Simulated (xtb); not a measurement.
xtb input:

```bash
xtb mol.xyz --gfn 2 --sp --chrg 0 --uhf 0
```
mol.xyz:
```
4

Nb     0.25518213     0.01137352     0.33113971
O      1.66745752    -0.74959079    -0.27256221
O     -0.49293576    -1.09630023     1.40418347
Cl    -1.16815539     0.84122434    -1.33115871
```

**Question.** What final total energy does it print?

**Answer.** -14.51717 Eh (GFN2-xTB).
